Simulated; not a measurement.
Consider the formal hydrolysis of the Sn–Si bond: `[CH3][SnH]([AlH2])[SiH3]` + H₂O → `[CH3][SnH]([OH])[AlH2]` + SiH₄.

Computed with an electronic-structure code on PBE0-D4/def2-TZVP structures; ΔE is electronic, products minus reactants. CCSD(T)/CBS is the MP2 limit (def2-TZVPP, def2-QZVPP) plus CCSD(T) − MP2 in def2-TZVPP, frozen cores. This one scheme is used for every species. Functionals use def2-TZVPP. B3LYP here is the variant with VWN-RPA as its local correlation; programs differ in this. def2 core potentials past Kr. For Sn outer-core shells are correlated without core-valence functions, which leaves a few kJ/mol of doubt a bond. Each species was taken in one conformer, which may not be the lowest.

| level | ΔE (kJ/mol) | difference from CCSD(T)/CBS |
| --- | --- | --- |
| PBE-D4 | 20.6 | 6.4 |
| PBE0-D4 | 25.0 | 10.8 |
| B3LYP-D4 | 8.2 | -6.0 |
| ωB97M-V | 10.0 | -4.2 |
| B2PLYP | 3.5 | -10.7 |
| PBE | 16.7 | 2.5 |
| r2SCAN | 10.4 | -3.8 |
| PBE0 | 21.2 | 7.0 |
| B3LYP | 1.9 | -12.3 |
| MP2/def2-TZVPP | 13.8 | -0.4 |
| SCS-MP2/def2-TZVPP | 3.9 | -10.3 |
| CCSD(T)/def2-TZVPP | 12.3 | -1.9 |
| HF/def2-QZVPP | -7.5 | -21.7 |
| MP2/def2-QZVPP | 14.3 | 0.1 |
| SCS-MP2/def2-QZVPP | 4.6 | -9.6 |
| MP2/CBS(def2) | 15.7 | 1.5 |
| CCSD(T)/CBS | 14.2 | 0 |

Largest T1 diagnostic among the species: 0.013.

The D4 term adds +6.3 kJ/mol with B3LYP and +3.8 kJ/mol with PBE0; it sums over pairs of atoms, weighted by their polarisabilities, and B3LYP, whose exchange is more repulsive, gets the larger term. From PBE to PBE0 (25 % exact exchange), in def2-TZVPP and without D4, ΔE moves by +4.5 kJ/mol. In def2-TZVPP, CCSD(T) changes the Hartree–Fock value by +18.1 kJ/mol (the triples alone add +1.1 kJ/mol) and MP2 changes it by +19.6 kJ/mol.

CCSD(T)/CBS has its own doubt, a few kJ/mol and more with outer-core shells, so smaller differences from it don't rank the levels.

Wall-clock times of runs on species here (3 to 13 atoms): PBE-D4/def2-TZVPP single point (4 runs), 0.25 to 2.8 s each; B3LYP-D4/def2-TZVPP single point (4 runs), 0.25 to 5.5 s each; PBE0-D4/def2-TZVP vibrational analysis (3 runs), 0.8 s to 3.9 min each; CCSD(T)/def2-TZVPP single point (4 runs), 0.3 s to 3.7 min each. They ran on 2 to 4 threads of Arm Neoverse V1 or Intel Xeon Platinum 8488C (where recorded). Some hosts were shared, so the times are rough. The program was a development build.
